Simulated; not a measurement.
Values are calculated unless marked as measured or tabulated.
Excited configurations of the dubnium ion Db3+: one electron is placed in a higher orbital outside [Rn] 5f14 6d1. The ground configuration is [Rn] 5f14 6d2. Code: a radial shooting solver on a logarithmic mesh with Libxc functionals. Model: non-relativistic Kohn-Sham, PBE, spin-polarised, spherical densities, point nucleus; open shells are filled with parallel spins first (spin-orbit coupling, left out, can overturn this in heavy ions); relativity is left out, which matters for an element this heavy. Excitation = E - E(ground); binding = E(ion) - E, where the ion is the core of charge +4; n* = 4/sqrt(2 binding) in atomic units, and the quantum defect is n - n*.

outer orbital  excitation (eV)  binding (eV)     n*  quantum defect  eigenvalue (eV)
6f                      19.737        14.966  3.814           2.186          -12.382
7s                       6.266        28.437  2.767           4.233          -25.115
7p                      11.299        23.404  3.050           3.950          -20.548
7d                      18.468        16.235  3.662           3.338          -14.265
7f                      24.885         9.818  4.709           2.291           -8.561

The Delta-SCF ionisation energy is 34.703 eV (NIST Atomic Spectra Database: 33 eV, theoretical). Self-interaction in the functional shifts the binding energies and quantum defects, so they are the method's values and not measured ones. Relativity is left out here, which matters for elements this heavy. Open shells are spherical and high-spin; term and fine-structure splittings are not resolved.

Time and hardware: 7 timed runs behind this took 0.37 to 0.44 s of wall time each (median 0.39 s), on one thread (processor not recorded).
